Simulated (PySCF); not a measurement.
Cartesian coordinates in Å; atom numbers follow the order of the lines, from 1:
```xyz
10

Al    0.0259   -0.0056   -2.3658
N     0.0336   -0.0028   -0.3732
C     0.0174   -0.0072    0.7761
C    -0.0023   -0.0102    2.2195
H    -1.0421   -0.0644    2.5729
H     0.4641    0.9114    2.5961
H     0.5571   -0.8791    2.5946
F     1.6593   -0.0075   -2.6851
F    -0.7935    1.4120   -2.6684
F    -0.7948   -1.4234   -2.6622
```

[PySCF 2.14.0 with density-fitted response routines: PBE0-D3(BJ)/def2-SVP geometry; σ from GIAO-B3LYP/pcSseg-1 (pcSseg-2 on Al); one computed conformer; fast rotation and ring inversion assumed for equivalent nuclei; non-relativistic; in vacuum]

Scale: TMS for ¹³C, ¹H; [Al(H2O)6]3+ for ²⁷Al; NH3 for ¹⁵N; CFCl3 for ¹⁹F (reference shieldings calculated alike).

```json
{"atoms": "C4", "nucleus": "¹³C", "count": "1", "δ (ppm)": "0.2"}
{"atoms": "H5/H6/H7", "nucleus": "¹H", "count": "3", "δ (ppm)": "?"}
{"atoms": "Al1", "nucleus": "²⁷Al", "count": "1", "δ (ppm)": "57.6"}
{"atoms": "F8/F9/F10", "nucleus": "¹⁹F", "count": "3", "δ (ppm)": "-189.2"}
{"atoms": "N2", "nucleus": "¹⁵N", "count": "1", "δ (ppm)": "230.9"}
{"atoms": "C3", "nucleus": "¹³C", "count": "1", "δ (ppm)": "?"}
```

Fill in the missing shifts.

Answers


- C3: 120.0 ppm, carbon bonded to C, N
- H5/H6/H7: 2.35 ppm, hydrogen on a carbon bonded to C

Shifts are as computed, not scaled to solution data. Of 1309 compounds with measured shifts, 239 miss one by over three times the rms of a fit or turn the order of signals round; such compounds aren't used in these exercises. Unscaled 19F shifts against computed CFCl3 carry errors that often reach 10 to 50 ppm. Experimental scales use liquid or dissolved standards, which lie at an offset from isolated NH3 (liquid NH3: subtract about 20 ppm). Unscaled 15N shifts of sp2 nitrogen come out 20 to 40 ppm too high even then.

Time and hardware: the B3LYP/pcSseg-1 Al:pcSseg-2 NMR shielding run behind this (10 atoms in its input) took 26 s (wall time) on one thread of Intel Xeon at 2.7 GHz, with a peak memory of 0.89 GiB. The host was shared with other jobs.
